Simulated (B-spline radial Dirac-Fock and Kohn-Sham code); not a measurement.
At²⁺: non-radiative channels of the M5 vacancy

System: the At²⁺ ion, configuration [Xe] 4f14 5d10 6s2 6p3.

Input file task.json (cfg lists n, l and occupation; rrms is the nuclear radius in fm):

```json
{"items": [{
  "Z": 85,
  "q": 2,
  "cfg": [[1, 0, 2], [2, 0, 2], [2, 1, 6], [3, 0, 2], [3, 1, 6], [3, 2, 10], [4, 0, 2], [4, 1, 6], [4, 2, 10], [4, 3, 14], [5, 0, 2], [5, 1, 6], [5, 2, 10], [6, 0, 2], [6, 1, 3]],
  "A": 210,
  "rrms": 5.5391,
  "do": ["binding", "quiet", "decay"],
  "holes": ["K", "L1", "L2", "L3", "M1", "M2", "M3", "M4", "M5", "N1", "N2", "N3", "N4", "N5", "N6", "N7"]
}]}
```

Command: `python xray_run.py task.json out`

Level of theory: independent-particle radiative and Coulomb Auger rates from relativistic LDA hole-state orbitals, with Dirac-Fock energies; a radial atomic solver. Kinetic energies are configuration averages from the vacuum level; the two-hole energies are estimated from single-hole states.

```tsv
transition	kinetic energy (eV)	width (meV)	share (%)
M5-N1N5	1170.6	102	3.5
M5-N2N5	1309.6	104	3.6
M5-N3N5	1460.8	155	5.4
M5-N1N7	1473.9	48.5	1.7
M5-N2N7	1613.6	27.1	0.9
M5-N4N5	1684.6	219	7.6
M5-N5N5	1712.9	244	8.5
M5-N4N7	1989.0	124	4.3
M5-N5N6	2010.5	193	6.7
M5-N5N7	2019.0	311	10.8
M5-N5O3	2111.9	31.2	1.1
M5-N5O4	2190.9	32.1	1.1
M5-N5O5	2195.5	61.1	2.1
M5-N6N7	2314.5	515	17.9
M5-N7N7	2321.7	353	12.3
M5-N7O5	2499.8	36.3	1.3
```

The listed channels hold 89 % of the non-radiative rate. Summed by principal shells, of 2.87 eV in all: MNN 87.4 %, MNO 11.7 %, MOO 0.5 %, MNP 0.4 %.

Values without a named source are computed, but for edge energies of neutral atoms, which are taken from tables.
